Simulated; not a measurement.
A set of 12 reactions (group exchange), with CCSD(T)/CBS values in kJ/mol:

| reaction | ΔE |
| --- | --- |
| `C=NC[SiH3]` + `[CH]1=[CH][GeH2]1` → `[SiH3][C]1=[CH][GeH2]1` + `C=NC` | -34.3 |
| `CCBCC` + `CSC(C)C` → `CBCC` + `CCSC(C)C` | -12.2 |
| `COB(OC)OC` + `SC1C=N1` → `CC1(S)C=N1` + `COB(O)OC` | -68.9 |
| `FB[SeH]` + GeH₄ → `[GeH3][SeH]` + `BF` | 19.4 |
| `CBCC#CC` + `C[SiH2]N` → `CB[SiH2]N` + `CC#CCC` | 75.8 |
| `C[Si](N)(O)[SiH3]` + `C=CCCCCCC` → `C=C[Si](N)(O)[SiH3]` + `CCCCCCC` | 7.4 |
| `[BH2][GeH2][PH2]` + `[SiH3][SiH3]` → `[BH2][GeH2][SiH2][SiH3]` + PH₃ | -5.6 |
| `CBCC#CC` + `CNC=[Se]` → `CBNC=[Se]` + `CC#CCC` | -128.4 |
| `F[CH](F)[SnH2][SH]` + `SC1CO1` → `[SH][SnH2][SH]` + `FC(F)C1CO1` | -142.6 |
| `O[SiH](S)[GeH3]` + SiH₄ → `O[SiH]([SiH3])[GeH3]` + H₂S | 67.2 |
| `[SiH3][CH2][SnH2][SH]` + `C1C[SiH2]1` → `[SiH3]C[SiH]1CC1` + `[SH][SnH3]` | -4.6 |
| `C[S][AlH][Cl]` + BH₃ → `[BH2][AlH][S]C` + HCl | 191.3 |

Calculated with an electronic-structure code (gas phase, PBE0-D4/def2-TZVP geometries, no zero-point term in ΔE). CBS: MP2 limit from def2 TZ/QZ plus the TZ coupled-cluster correction, frozen cores. This one scheme is used for every species. Functionals use def2-TZVPP. B3LYP here is the variant with VWN-RPA as its local correlation; programs differ in this. Elements past krypton have def2 core potentials. For Ge, Se, Sn outer-core shells are correlated without core-valence functions, which leaves a few kJ/mol of doubt a bond. Scalar relativity is left out up to krypton. Each species was taken in one conformer, which may not be the lowest.

(1) Give the mean, mean absolute and largest difference (level minus CCSD(T)/CBS, kJ/mol) for: r2SCAN-D4, ωB97X-V, ωB97M-V, B2PLYP, PBE, PBE0, B3LYP, MP2/def2-TZVPP, SCS-MP2/def2-TZVPP, CCSD/def2-TZVPP, MP2/def2-QZVPP, SCS-MP2/def2-QZVPP, MP2/CBS(def2), CCSD/CBS(def2). (An estimate is asked.)

The largest T1 diagnostic in the set is 0.017, for `CBNC=[Se]` (customary mark 0.02).

CCSD(T)/CBS is a level of theory with its own doubt, and the functionals carry their triple-zeta basis error, so these figures describe this set and don't rank the functionals.

## Answers

(1) The program gave:
```tsv
level	mean	mean absolute	largest
r2SCAN-D4	2.1	3.9	11.8
ωB97X-V	0.6	3.4	-9.5
ωB97M-V	1.9	3.6	-9.7
B2PLYP	0.9	2.6	-6.7
PBE	0.7	6.6	-15.3
PBE0	-0.4	4.2	-11.3
B3LYP	0.5	4.0	11.4
MP2/def2-TZVPP	2.1	4.0	11.2
SCS-MP2/def2-TZVPP	1.2	2.7	7.2
CCSD/def2-TZVPP	-1.1	2.8	-5.6
MP2/def2-QZVPP	2.3	4.8	11.9
SCS-MP2/def2-QZVPP	1.4	2.8	9.4
MP2/CBS(def2)	2.4	5.4	13.0
CCSD/CBS(def2)	-0.8	1.6	-3.8
```

Wall times of runs on species here (2 to 24 atoms): PBE0-D4/def2-TZVPP single point (46 runs), 0.2 to 14 s each on 2 to 4 threads, plus one NVIDIA H100 GPU for 6 of the runs; wB97X-V/def2-TZVPP single point (46 runs), 0.45 to 19 s each on 2 to 4 threads, plus one NVIDIA H100 GPU for 6 of the runs; MP2/def2-QZVPP single point (39 runs), 4.4 s to 1.7 min each on 2 to 4 threads, plus one NVIDIA H100 GPU for 7 of the runs; PBE0-D4/def2-TZVP vibrational analysis (31 runs), 1.5 s to 7.5 min each on 2 to 4 threads, plus one NVIDIA H100 GPU for one of the runs. They ran on various AMD EPYC, Arm Neoverse and Intel Xeon processors (where recorded). Some hosts and some GPUs were shared with other jobs. The program was a development build.
